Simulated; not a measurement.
Reactions of C2H7InO (`OC[CH2][InH2]`).

Isolated molecules relaxed with PBE0-D4/def2-TZVP; ΔE leaves out vibrations. CBS: MP2 limit from def2 TZ/QZ plus the TZ coupled-cluster correction, frozen cores. This one scheme is used for every species. Elements past krypton have def2 core potentials. For In outer-core shells are correlated without core-valence functions, which leaves a few kJ/mol of doubt a bond. One conformer a species, not always the lowest. Close contacts that the SMILES don't draw, and that count in the energies: In···O 2.48 Å in `OC[CH2][InH2]`.

(1) Order these by ΔE at CCSD(T)/CBS, lowest first. (An estimate is asked.)
A. `OC[CH2][InH2]` → `[CH3][InH][CH2]O`
B. `OC[CH2][InH2]` + `NC=C=O` → `O=C=CNCO` + `[CH3][InH2]`
C. `OC[CH2][InH2]` + `OCCO` → `OCCOCCO` + `[InH3]`
D. `OC[CH2][InH2]` + CH₃OH → `C[O][InH2]` + ethanol
E. `OC[CH2][InH2]` + `O=CCO` → `O=[CH][InH2]` + `OCCCO`
F. `OC[CH2][InH2]` → `C[O][InH][CH3]`
G. `OC[CH2][InH2]` → `C[CH2][InH][OH]`

Largest T1 diagnostic: 0.017, for `O=[CH][InH2]`.

Results:

(1) G (-24.3 kcal/mol), F (-13.1 kcal/mol), D (-8.8 kcal/mol), A (+6.8 kcal/mol), B (+9.7 kcal/mol), E (+17.2 kcal/mol), C (+19.3 kcal/mol).

Wall times of runs on species here: PBE0-D4/def2-TZVP vibrational analysis (12 runs), 29 s to 2.9 min each. They ran on 2 to 4 threads of various Arm Neoverse and Intel Xeon processors (where recorded). Some shared hosts; development build.
